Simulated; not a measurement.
Exchange energies: the exact (Fock) value of the Kohn-Sham orbitals and density-functional approximations, as 100 (|E| - |E exact|)/|E exact|, negative where the magnitude is too small. Species: Ca [Ar] 4s2; Rn3+ [Hg] 6p3; Ca2+ [Ar]. Calculated with a radial shooting solver on a logarithmic mesh with Libxc functionals: non-relativistic Kohn-Sham, exchange-only PBE, spin-polarised, spherical densities, point nucleus. Every spin shell is full or empty, so the densities are truly spherical. Functionals are evaluated on that one density, not self-consistently.

functional	Ca	Rn3+	Ca2+
exact (hartree)	-35.1658	-386.490	-34.9157
LDA	-7.36	-3.72	-7.43
revPBE	-0.14	-0.29	-0.20
WC	-1.41	-0.64	-1.48
AM05	-6.54	-3.54	-6.58
B86b	+0.11	-0.04	+0.03
APBE	+0.60	+0.20	+0.51
TPSS	+0.17	-0.48	+0.14
revTPSS	-0.55	-0.93	-0.57

Time and hardware: 3 timed runs behind this needed 0.19 to 0.43 s of wall time each, on one thread (processor not recorded).
